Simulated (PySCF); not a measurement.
**Relaxation of singlet AtCl₂⁻**

All numbers come from PySCF, PBE0, basis At def2-TZVPD with ECP60, Cl def2-TZVPD (scalar-relativistic core potentials, no spin–orbit coupling, density fitting). A (50,194) grid was used.

A hand-made linear start, of D∞h symmetry, held to at least that symmetry:

```xyz
3
charge -1 multiplicity 1, angstrom
At    0.0000    0.0000    0.0000
Cl    0.0000    0.0000    2.4600
Cl    0.0000    0.0000   -2.4600
```

Problem. What does it relax to?

Solution. It ends at D∞h with At–Cl 2.636 Å (×2); Cl–At–Cl 180.0°. A frequency run shows a minimum. Other isomers or separated fragments may lie lower.

Problem. How much energy is released, and in how many steps?

Solution. 32.7 kJ/mol in 4 steps.

No spin–orbit coupling is included, which matters more the heavier the element.

The relaxation took of the order of 40 core-seconds on a shared host.
